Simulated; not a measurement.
C2H4Si, SMILES `C=C[SiH]` (charge 0, multiplicity 1).

Z-matrix (Å, degrees):
```
C
C 1 1.3398
H 2 1.0880 1 123.17
H 1 1.0884 2 118.00 3 0.07
H 2 1.0886 3 116.07 1 -179.96
Si 1 1.8724 4 124.95 2 -179.99
H 6 1.5298 1 96.24 4 -0.10
```
Charge 0, spin multiplicity 1.

Give the natural occupations of the active orbitals, the CASSCF energy and the corrected energy for frozen-core SC-NEVPT2@CASSCF(2e,2o)/cc-pVTZ // PBE0-D3(BJ)/def2-TZVP.


```json
{
  "natural_occupations": "1.92, 0.08",
  "CASSCF energy": "-366.9764 Ha",
  "corrected_energy": "-367.3775 Ha"
}
```
